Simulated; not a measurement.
Hs4+, 104 electrons, occupied as [Rn] 5f14 6d4. Method: scalar-relativistic Kohn-Sham, SCAN, spin-polarised, spherical densities, finite nucleus; open shells are filled with parallel spins first (spin-orbit coupling, left out, can overturn this in heavy ions); meta-GGA in the generalised Kohn-Sham scheme; Fermi nuclear charge, rms radius 5.97 fm (estimated from 0.836 A^(1/3) + 0.57 fm); computed with a radial shooting solver on a logarithmic mesh with Libxc functionals.

Normalised radial functions P(r) = r R(r), r in bohr:

```
   r/bohr * 6s up (the largest magnitude, 1.21, reaches the edge; | marks zero)
0.0009754                             |  *
 0.001322                             |  *
 0.001777                             |   *
  0.00239                             |   *
 0.003213                             |   *
 0.004354                             |   *
 0.005854                             |  *
 0.007871                             | *
  0.01067                             *
  0.01434                           * |
  0.01928                         *   |
  0.02613                       *     |
  0.03513                        *    |
  0.04723                             *
  0.06351                             |    *
  0.08607                             |       *
   0.1157                             | *
   0.1556                     *       |
   0.2108                   *         |
   0.2835                             | *
   0.3811                             |              *
   0.5165                             |      *
   0.6945              *              |
   0.9337  *                          |
    1.255        *                    |
    1.701                    *        |
    2.287                           * |
    3.075                             *
    4.168                             *
    5.603                             *
```

6s up: eigenvalue -147.69 eV, 5 radial nodes at r = 0.0111, 0.0479, 0.125, 0.271, 0.568 bohr, <r> = 1.03 bohr, 90 % of the charge inside 1.46 bohr.

Time and hardware: the run behind this needed 0.41 s of wall time on one thread (processor not recorded).
